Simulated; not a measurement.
Values are calculated unless marked as measured or tabulated.
The cadmium ion Cd1.5+, configuration [Kr] 4d10 5s(up 0.5, down 0) (fractional occupations, a model configuration).

Level of theory: scalar-relativistic Kohn-Sham, SCAN, spin-polarised, spherical densities, finite nucleus; meta-GGA in the generalised Kohn-Sham scheme; Fermi nuclear charge, rms radius 4.6087 fm (a radial shooting solver on a logarithmic mesh with Libxc functionals).

Energy parts (eV):
| part | energy |
|---|---|
| total | -152249.816 |
| kinetic | 158428.444 |
| electron-nucleus | -367470.677 |
| Hartree | 61008.782 |
| exchange-correlation | -4216.365 |

Orbitals (lengths in bohr, moments of r in powers of bohr):
orbital  occ.  eigenvalue (eV)      <r^4>
1s up       1        -26589.47  4.072e-06
1s down     1        -26589.45  4.072e-06
2s down     1        -3974.716  0.0007170
2s up       1        -3974.715  0.0007170
2p up       3        -3564.295  0.0005159
2p down     3        -3564.290  0.0005159
3s up       1        -758.2960    0.03269
3s down     1        -758.2864    0.03268
3p up       3        -622.4320    0.03499
3p down     3        -622.4200    0.03499
3d up       5        -410.7490    0.03318
3d down     5        -410.7363    0.03317
4s down     1        -122.8308      1.162
4s up       1        -122.8305      1.163
4p down     3         -82.8536      1.755
4p up       3         -82.8492      1.768
4d up       5         -25.7697      7.272
4d down     5         -25.6173      6.849
5s up     0.5         -17.3151      80.94

The highest occupied level is 5s up at -17.315 eV. The electron density at the nucleus is 1.636e+05 e/bohr^3 (large components only).

Empty levels of this run are not shown, since the potential may be unsettled where no density lies.

Timing: the run behind this took 0.21 s (wall time) on one thread (processor not recorded).
